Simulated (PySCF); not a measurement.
4-formylbenzonitrile, C₈H₅NO.
Geometry (PBE0-D3(BJ)/def2-SVP, Å), atoms numbered from 1 in this order:
```
atom  x, y, z in Å
N1     4.1080    0.2059    0.6139
C2     2.9641    0.1941    0.4266
C3     1.5509    0.1790    0.1928
C4     0.8594    1.3894    0.0099
C5    -0.5069    1.3696   -0.2200
C6    -1.1936    0.1502   -0.2687
C7    -2.6554    0.1402   -0.5195
O8    -3.3143    1.1311   -0.6998
C9    -0.5042   -1.0513   -0.0843
C10    0.8659   -1.0441    0.1457
H11    1.4067    2.3328    0.0501
H12   -1.0745    2.2912   -0.3672
H13   -3.1205   -0.8786   -0.5341
H14   -1.0482   -1.9993   -0.1230
H15    1.4146   -1.9763    0.2894
```

The closed-shell ground state was solved at several levels (PySCF, density fitting, gas phase, non-relativistic).

| level | basis functions | total energy (Eh) | HOMO (eV) | LUMO (eV) | gap (eV) | dipole (D) |
| --- | --- | --- | --- | --- | --- | --- |
| CAM-B3LYP/pcSseg-1 | 195 | -437.5503 | -9.39 | -1.74 | 7.65 | 2.64 |
| B3LYP/pcJ-1 | 320 | -437.8284 | -7.83 | -2.97 | 4.86 | 2.53 |
| B3LYP/def2-SVPD | 243 | -437.5168 | -7.88 | -3.05 | 4.83 | 2.51 |

What might PBE0/pcSseg-1 (195 basis functions) give for the same quantities?

Total energy -437.2552 Eh, HOMO -8.11 eV, LUMO -2.82 eV, gap 5.29 eV, dipole 2.57 D.

Over all these levels, which gives the widest orbital gap and which the narrowest?

CAM-B3LYP/pcSseg-1 (range-separated hybrid) has the widest, 7.65 eV, and B3LYP/def2-SVPD (global hybrid, 20 % exact exchange) the narrowest, 4.83 eV. Functional and basis both differ between the two, so the spread mixes both effects.

How far do the dipole and the HOMO energy spread over the levels?

The dipole runs from 2.51 to 2.64 D (mean 2.56 D) and the HOMO from -9.39 to -7.83 eV.

One conformer stands for the species.

Wall-clock times with 15 atoms in the input: PBE0/pcSseg-1 NMR shielding, 24 s; CAM-B3LYP/pcSseg-1 NMR shielding, 30 s; B3LYP/pcJ-1 indirect spin-spin coupling, 50 s; TDDFT B3LYP/def2-SVPD, 62 s. They ran on one thread (processor not recorded). The times give a sense of scale, and aren't a controlled comparison.
